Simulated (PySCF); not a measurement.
**Mayer bond orders and bond lengths**

Compound: Cu(py)(N(SiH3)2), C₅H₁₁CuN₂Si₂ (singlet state).
Cartesian coordinates in Å at the PBE0-D3(BJ)/def2-SVP level; atoms count from 1:
```xyz
21
C5H11CuN2Si2 angstrom
Cu    -0.0537    0.0080   -0.6697
N     -0.0226   -0.0084    1.2385
C      1.1394   -0.1129    1.9009
C      1.2073   -0.1197    3.2884
C      0.0275   -0.0128    4.0198
C     -1.1785    0.0958    3.3320
C     -1.1603    0.0935    1.9430
H      2.0417   -0.1939    1.2909
H      2.1767   -0.2070    3.7818
H      0.0474   -0.0141    5.1119
H     -2.1294    0.1811    3.8603
H     -2.0840    0.1754    1.3658
N     -0.0843    0.0129   -2.5114
Si    -0.0261    1.5398   -3.2944
Si    -0.0272   -1.5111   -3.2998
H      1.2493    1.7937   -4.0552
H     -0.1403    2.6522   -2.2892
H     -1.1382    1.7477   -4.2883
H     -1.1367   -1.7122   -4.2979
H     -0.1449   -2.6273   -2.2993
H      1.2502   -1.7648   -4.0577
```

Bond orders from the PBE0/pcSseg-1 (pcSseg-2 on Cu) density (PySCF). Isolated species at its PBE0-D3(BJ)/def2-SVP geometry, gas phase.

(1) Give the Mayer order of every bond, beside its length.

Results:

(1) 
| bond | length (Å) | Mayer order |
| --- | --- | --- |
| Cu1–N2 | 1.908 | 0.290 |
| Cu1–N13 | 1.842 | 0.574 |
| N2–C3 | 1.342 | 1.303 |
| N2–C7 | 1.342 | 1.302 |
| C3–C4 | 1.389 | 1.417 |
| C3–H8 | 1.092 | 0.961 |
| C4–C5 | 1.392 | 1.415 |
| C4–H9 | 1.091 | 0.959 |
| C5–C6 | 1.393 | 1.414 |
| C5–H10 | 1.092 | 0.968 |
| C6–C7 | 1.389 | 1.418 |
| C6–H11 | 1.091 | 0.959 |
| C7–H12 | 1.092 | 0.961 |
| N13–Si14 | 1.717 | 1.039 |
| N13–Si15 | 1.717 | 1.040 |
| Si14–H16 | 1.507 | 0.896 |
| Si14–H17 | 1.504 | 0.920 |
| Si14–H18 | 1.506 | 0.902 |
| Si15–H19 | 1.506 | 0.902 |
| Si15–H20 | 1.504 | 0.920 |
| Si15–H21 | 1.507 | 0.895 |

By pair of heavy elements: Cu–N: lowest Cu1–N2 (0.290, 1.908 Å), highest Cu1–N13 (0.574, 1.842 Å). C–N: all 2 within 0.02 of one another (1.302 to 1.303). C–C: all 4 within 0.02 of one another (1.414 to 1.418). N–Si: all 2 within 0.02 of one another (1.039 to 1.040).

**Question.** Sum the orders of all bonds at each heavy atom with more than one neighbour.

**Answer.** Cu1 0.864, N2 2.895, C3 3.681, C4 3.791, C5 3.797, C6 3.791, C7 3.681, N13 2.653, Si14 3.757, Si15 3.757. Orders between atoms that aren't bonded are not in these sums.

Mayer orders depend on the basis set.

These values come from a run that also computed NMR shieldings. The run took 62 s wall, 2.4 min CPU (grids of density and orbitals included) on an Intel Xeon 6975P-C with 2 threads, on a shared host, and the process peaked at 2.3 GiB of memory.
